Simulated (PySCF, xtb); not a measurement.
C5H10O, SMILES C[C@H](O)C1CC1. Atoms are numbered in the order given.

```xyz
16

C      1.4547    -0.2563     0.9107
C      0.5924    -0.7054    -0.2588
O      1.2144    -0.4068    -1.4906
C     -0.8254    -0.1718    -0.2637
C     -1.5988     0.1730     0.9705
C     -1.1349     1.2666     0.0535
H      2.4655    -0.6697     0.7881
H      1.0574    -0.5998     1.8772
H      1.5479     0.8415     0.9472
H      0.5321    -1.8072    -0.2332
H      1.1287     0.5447    -1.6222
H     -1.4088    -0.5982    -1.0867
H     -2.6635    -0.0725     0.9944
H     -1.1003     0.0831     1.9391
H     -0.3273     1.9125     0.4111
H     -1.8750     1.7827    -0.5635
```
Charge 0, spin multiplicity 1.

Geometry optimised at PBE0-D3(BJ)/def2-SVP. Other conformers were not sampled.

Method: IEF-PCM-B3LYP/def2-SVP (PySCF).

The values are the electrostatic part of the solvation free energy, E(continuum) − E(gas) at the gas-phase geometry, in a cavity of scaled van der Waals radii (PySCF's table); cavitation and dispersion terms are not included. In vacuum the orbital gap is 8.64 eV. The dipole moment in vacuum is 1.52 D.

### Question
Estimate the values in water (ε = 78.36), toluene (ε = 2.37), N,N-dimethylformamide (ε = 37.22). (The exact figures need the calculation; the answer reports its results.)

### Answer

```tsv
solvent	ε	ΔG(elec) (kcal/mol)	dipole (D)	gap (eV)
water	78.36	-4.2	1.93	8.95
toluene	2.37	-1.9	1.70	8.79
N,N-dimethylformamide	37.22	-4.1	1.92	8.94
```

For comparison, GFN2-xTB/ALPB(water) (xtb, at the GFN2-xTB geometry, all terms of that model) gives -3.8 kcal/mol.
